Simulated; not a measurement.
Values are calculated unless marked as measured or tabulated.
Ra30+, 58 electrons, occupied as [Kr] 4d10 4f12 (the NIST ground configuration).

Code: a radial shooting solver on a logarithmic mesh with Libxc functionals. Model: Dirac Kohn-Sham, relativistic LDA (MacDonald-Vosko exchange, VWN5 correlation), spin-unpolarised, spherical densities, finite nucleus; open shells fill j = l - 1/2 first; Fermi nuclear charge, rms radius 5.7211 fm.

Energy parts (eV):
part                       energy
total                  -667896.32
kinetic                 797084.09
electron-nucleus      -1653085.33
Hartree                 197236.98
exchange-correlation     -9132.06

Orbitals (lengths in bohr, moments of r in powers of bohr; <r^-3> diverges for s and p1/2):
[
 {"orbital": "1s1/2", "occ.": "2", "eigenvalue (eV)": "-104036.5", "<r>": "0.01464", "<r^4>": "2.523e-07", "<r^-3>": "-"},
 {"orbital": "2s1/2", "occ.": "2", "eigenvalue (eV)": "-19863.82", "<r>": "0.06072", "<r^4>": "0.00003490", "<r^-3>": "-"},
 {"orbital": "2p1/2", "occ.": "2", "eigenvalue (eV)": "-19186.65", "<r>": "0.04942", "<r^4>": "0.00002017", "<r^-3>": "-"},
 {"orbital": "2p3/2", "occ.": "4", "eigenvalue (eV)": "-16155.01", "<r>": "0.05904", "<r^4>": "0.00003539", "<r^-3>": "29800"},
 {"orbital": "3s1/2", "occ.": "2", "eigenvalue (eV)": "-5594.302", "<r>": "0.1576", "<r^4>": "0.001235", "<r^-3>": "-"},
 {"orbital": "3p1/2", "occ.": "2", "eigenvalue (eV)": "-5282.813", "<r>": "0.1482", "<r^4>": "0.001052", "<r^-3>": "-"},
 {"orbital": "3p3/2", "occ.": "4", "eigenvalue (eV)": "-4589.074", "<r>": "0.1655", "<r^4>": "0.001584", "<r^-3>": "7288"},
 {"orbital": "3d3/2", "occ.": "4", "eigenvalue (eV)": "-4081.995", "<r>": "0.1429", "<r^4>": "0.001009", "<r^-3>": "1296"},
 {"orbital": "3d5/2", "occ.": "6", "eigenvalue (eV)": "-3936.821", "<r>": "0.1481", "<r^4>": "0.001137", "<r^-3>": "1024"},
 {"orbital": "4s1/2", "occ.": "2", "eigenvalue (eV)": "-2004.269", "<r>": "0.3397", "<r^4>": "0.02414", "<r^-3>": "-"},
 {"orbital": "4p1/2", "occ.": "2", "eigenvalue (eV)": "-1864.426", "<r>": "0.3377", "<r^4>": "0.02447", "<r^-3>": "-"},
 {"orbital": "4p3/2", "occ.": "4", "eigenvalue (eV)": "-1679.553", "<r>": "0.3703", "<r^4>": "0.03484", "<r^-3>": "1971"},
 {"orbital": "4d3/2", "occ.": "4", "eigenvalue (eV)": "-1452.286", "<r>": "0.3653", "<r^4>": "0.03556", "<r^-3>": "330.6"},
 {"orbital": "4d5/2", "occ.": "6", "eigenvalue (eV)": "-1416.643", "<r>": "0.3749", "<r^4>": "0.03912", "<r^-3>": "255.8"},
 {"orbital": "4f5/2", "occ.": "6", "eigenvalue (eV)": "-1119.391", "<r>": "0.3579", "<r^4>": "0.03699", "<r^-3>": "63.84"},
 {"orbital": "4f7/2", "occ.": "6", "eigenvalue (eV)": "-1109.890", "<r>": "0.3623", "<r^4>": "0.03856", "<r^-3>": "60.31"}
]

The highest occupied level is 4f7/2 at -1109.9 eV. The electron density at the nucleus is 4.351e+06 e/bohr^3. Summed over all electrons, <r^2> = 5.038 bohr^2, which gives a Langevin (diamagnetic) susceptibility term of -3.99 x 10^-6 cm^3/mol. For comparison, the ionisation energy in NIST's Atomic Spectra Database is 1110 eV (theoretical). In exact Kohn-Sham theory the highest level is minus the ionisation energy, but local and semilocal functionals leave it too shallow, through self-interaction and a potential that decays too fast; potentials with the right tail come closer.

Beside tabulated values, note that spin-unpolarised runs miss the spin-polarisation part of the exchange energy of open shells.

The run behind this took 0.16 s on one thread (processor not recorded).
